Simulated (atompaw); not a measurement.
# Cutoff test, bismuth, PAW (atompaw)

* Element: bismuth (Bi)
* Generator: atompaw 4.2.0.5
* Type: PAW
* Functional: LDA (PW92)
* Relativity: scalar-relativistic
* Frozen core: [Kr] 4d10 4f14
* Valence charge: 23
* Reference configuration: 5s2 5p6 5d10 6s2 6p1.5 (charge +1.5)
* Partial waves: 5s (bound): rc 1.55 bohr; 6s (bound): rc 1.15 bohr; 5p (bound): rc 1.45 bohr; 6p (bound): rc 1.95 bohr; 5d (bound): rc 1.50 bohr; 5d channel at -1.25 Ry: rc 2.05 bohr; 5f channel at 0.4 Ry: rc 2.05 bohr
* Local potential: troulliermartins scheme with l = 4 at 0 Ry, radius 1.45 bohr
* Core correction: smooth core density matched at 1.65 bohr
* Augmentation charge: sinc compensation charge, radius 1.85 bohr; PAW radius 2.05 bohr; waves and projectors: modrrkj vanderbiltortho

The pseudo-atom Hamiltonian at the reference potential is diagonalised in spherical Bessel functions j_l(qr) that vanish at 20 bohr, with q² up to the cutoff. All-electron valence levels (Ry): 5s -12.5555, 6s -1.9613, 5p -7.9930, 6p -1.1419, 5d -2.9326.

How do the lowest levels (Ry) of each channel move with the cutoff, and are there ghosts?

```csv
cutoff (Ry),s #1,s #2,s #3,s #4,p #1,p #2,p #3,d #1,d #2,f #1,Σ f·Δε (mRy)
8,-11.8884,-1.5541,-0.4523,-0.1975,-3.7737,-0.7266,-0.2617,-0.4280,-0.1759,-0.1782,53133.4
15,-12.4900,-1.9242,-0.5240,-0.2188,-6.8933,-1.0679,-0.3367,-0.4358,-0.1784,-0.1813,31882.0
21,-12.5539,-1.9823,-0.5358,-0.2222,-7.7570,-1.1313,-0.3500,-2.2099,-0.4360,-0.1843,8703.8
35,-12.5563,-10.6818,-1.9607,-0.5364,-7.9904,-1.1417,-0.3522,-2.9234,-0.4368,-0.1866,111.1
50,-18.4273,-12.5551,-1.9611,-0.5372,-7.9916,-1.1419,-0.3522,-2.9312,-0.4369,-0.1869,23.6
70,-20.2753,-12.5554,-1.9613,-0.5374,-7.9928,-1.1419,-0.3523,-2.9324,-0.4372,-0.1870,3.3
90,-20.3859,-12.5555,-1.9613,-0.5374,-7.9929,-1.1419,-0.3523,-2.9325,-0.4372,-0.1870,1.8
120,-20.3934,-12.5555,-1.9613,-0.5374,-7.9930,-1.1419,-0.3523,-2.9326,-0.4372,-0.1871,0.4
400,-20.3955,-12.5555,-1.9613,-0.5374,-7.9930,-1.1419,-0.3523,-2.9326,-0.4372,-0.1871,0.0
```

Result: ghost state, extra bound levels that the all-electron valence spectrum of the same l lacks: s at -277.5 eV (a true bound ghost makes a file unfit for plane-wave use); 10 mRy is reached at 60 Ry and 1 mRy at 100 Ry.

Cost: the atompaw run behind this took 14 s (wall time) on one thread (processor not recorded).
